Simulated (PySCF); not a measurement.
**Spin-rotation constants: `C[C@H](F)S(=O)(=O)Cl`, C2H4ClFO2S**

Geometry (Å), atoms numbered from 1 in this order:
```xyz
11

C    -1.1901   -0.5415   -0.2806
C    -0.3448    0.6843   -0.1163
F    -0.0500    1.3009   -1.2840
S     1.2859    0.1508    0.5578
O     2.1872    1.2480    0.6479
O     1.0519   -0.6493    1.7163
Cl    1.9673   -1.0787   -0.9005
H    -1.1909   -1.0841    0.6613
H    -0.7692   -1.1741   -1.0597
H    -2.2128   -0.2844   -0.5513
H    -0.7291    1.4306    0.5832
```

Theory: GIAO BHandHLYP/pcSseg-1 magnetisability, rotational g tensor and spin-rotation constants, non-relativistic, gas phase in PySCF 2.14.0. Geometry: GFN2-xTB.

Give the nuclear spin-rotation constants along the inertial axes (H = +C I·J) beside the isotropic shieldings.

Rotational constants 2.2393, 1.6947, 1.5528 GHz. A star marks the isotopologue with that one atom substituted, in its own axes.
| atom | isotope | Caa (kHz) | Cbb (kHz) | Ccc (kHz) | mean (kHz) | σ (ppm) |
| --- | --- | --- | --- | --- | --- | --- |
| F3 | 19F | 0.751 | 1.149 | 0.863 | 0.921 | 380.0 |
| Cl7 | 35Cl | 1.293 | 0.221 | 0.854 | 0.789 | 440.3 |
| H8 | 1H | -0.211 | -0.159 | -0.022 | -0.131 | 29.9 |
| H9 | 1H | -0.219 | 0.026 | -0.180 | -0.124 | 29.7 |
| H10 | 1H | 0.059 | -0.200 | -0.174 | -0.105 | 29.9 |
| H11 | 1H | -0.124 | 0.057 | -0.205 | -0.091 | 26.5 |
| C1 | 13C* | 0.352 | 0.235 | 0.193 | 0.260 | 168.8 |
| C2 | 13C* | 0.622 | 0.472 | 0.433 | 0.509 | 76.2 |
| S4 | 33S* | 1.097 | 0.738 | 0.548 | 0.794 | 134.1 |
| O5 | 17O* | -0.732 | -0.320 | -0.490 | -0.514 | 57.8 |
| O6 | 17O* | -0.717 | -0.348 | -0.468 | -0.511 | 59.5 |

For the geometry as given, no vibrational averaging.

How do the rotational constants and the g tensor change when H8, H9, H10, H11 are replaced by deuterium?

Constants 2.1335, 1.5757, 1.4638 GHz; g -0.0348, -0.0180, -0.0165, against -0.0360, -0.0188, -0.0177 before.

The PySCF run behind this (11 atoms in its input) needed 19 s (wall time) on one thread of Arm Neoverse V1, with a peak memory of 0.7 GiB. The host was shared with other jobs.
